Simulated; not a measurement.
Reactions of CH$_{3}$Cl$_{3}$O$_{2}$W (`C[O][W](=[O])([Cl])([Cl])[Cl]`).

Computed with an electronic-structure code on PBE0-D4/def2-TZVP structures; ΔE is electronic, products minus reactants. CCSD(T)/CBS is the MP2 limit (def2-TZVPP, def2-QZVPP) plus CCSD(T) − MP2 in def2-TZVPP, frozen cores. This one scheme is used for every species. DFT in def2-TZVPP. def2 core potentials past Kr. For W outer-core shells are correlated without core-valence functions, which leaves a few kJ/mol of doubt a bond. Each species was taken in one conformer, which may not be the lowest.

```tsv
reaction	CCSD(T)/CBS(def2) (kcal/mol)
`C[O][W](=[O])([Cl])([Cl])[Cl]` + HCl → `[O]=[W]([Cl])([Cl])([Cl])[Cl]` + CH₃OH	6.8
`C[O][W](=[O])([Cl])([Cl])[Cl]` + `BB(C)F` → `[O]=[W]([F])([Cl])([Cl])[Cl]` + `BB(C)OC`	?
`C[O][W](=[O])([Cl])([Cl])[Cl]` + H₂O → `C[O][W](=[O])([OH])([Cl])[Cl]` + HCl	3.7
`C[O][W](=[O])([Cl])([Cl])[Cl]` + H–F → `[O]=[W]([F])([Cl])([Cl])[Cl]` + CH₃OH	4.7
`C[O][W](=[O])([Cl])([Cl])[Cl]` + `CO[SiH](O)[SiH3]` → `C[O][W](=[O])([OH])([Cl])[Cl]` + `CO[SiH]([SiH3])Cl`	1.7
```

Question: Fill in the missing values. (Best estimate.)

Answer: the program gave: `C[O][W](=[O])([Cl])([Cl])[Cl]` + `BB(C)F` → `[O]=[W]([F])([Cl])([Cl])[Cl]` + `BB(C)OC`: +4.6 kcal/mol.

Largest T1 diagnostic: 0.021, for `C[O][W](=[O])([OH])([Cl])[Cl]`.

Wall-clock times of runs on species here (2 to 13 atoms): CCSD(T)/def2-QZVPP single point (4 runs), 0.75 to 87 s each on 2 threads; PBE0-D4/def2-TZVP vibrational analysis (10 runs), 0.8 s to 4.1 min each on 2 to 4 threads, plus one NVIDIA H100 GPU for 2 of the runs. They ran on various AMD EPYC and Arm Neoverse processors (where recorded). Some hosts and some GPUs were shared with other jobs. The program was a development build.
